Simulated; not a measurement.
An input meant for AsH3 (charge 0, triplet; atoms displaced at random, 0.15 Å in each coordinate).

```yaml
crystal:
  periodic: [false, false, false]
  atoms:
    - {symbol: As, position_ang: [0.017877, -0.331693, 0.976829]}
    - {symbol: H, position_ang: [1.446251, 0.097403, 0.075832]}
    - {symbol: H, position_ang: [-0.596140, 1.136181, -0.490232]}
    - {symbol: H, position_ang: [-0.779363, -1.095908, -0.238847]}
basis:
  gaussian: {orbitals: def2-SVP}
magnetization: {spin_polarized: true, initial_magnetization: 2}
hamiltonian: {xc: {name: HF}}
correlation: {method: mp2, frozen_orbitals: {As: 0}}
scf: {omitted_lower_state_checks: [starts]}
output: {forces: true}
```

```sh
$ dft run in.yaml --threads 2 --pin off --events-out ev --progress --plain --max-ram 4352MiB
```

Shortened log:

```
Functional definition: HF
Error: "frozen_orbitals" has no count for H
```

In this input frozen orbitals are typed for one element alone, and the program wants a count for each (the count typed has to fit that element's core, too). The input was rejected before any iteration.

Run time: the run behind this (4 atoms in its input) lasted 0.05 s of wall time on 2 threads of Intel Xeon 6975P-C. The host was shared, so the time is rough. The program was a development build.
